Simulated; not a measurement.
Initial-state core-level shifts of the radon ion Rn+ when its valence configuration changes from [Hg] 6p5. Calculated with a radial shooting solver on a logarithmic mesh with Libxc functionals: Dirac Kohn-Sham, PBE, spin-unpolarised, spherical densities, point nucleus; open shells are shared between the two j in proportion to 2j + 1. Shifts are changes of the shell-averaged eigenvalues in eV (positive: less bound).

| valence | 1s | 2s | 4s | 4d |
|---|---|---|---|---|
| [Xe] 4f14 5d10 6s1 6p6 | -1.759 | -1.709 | -1.720 | -1.714 |
| [Xe] 4f14 5d9 6s2 6p6 | -7.117 | -7.451 | -7.054 | -7.021 |
| [Xe] 4f13 5d10 6s2 6p6 | -23.662 | -25.645 | -23.900 | -22.320 |
| [Xe] 4f13.5 5d10 6s2 6p5.5 | -11.741 | -12.720 | -11.890 | -11.105 |
| [Xe] 4f14 5d9.5 6s2 6p5.5 | -3.550 | -3.713 | -3.521 | -3.505 |
| [Xe] 4f14 5d10 6s1.5 6p5.5 | -0.885 | -0.860 | -0.866 | -0.863 |

Timing: 7 timed runs behind this took 0.17 to 0.18 s of wall time each (median 0.18 s), on one thread (processor not recorded).
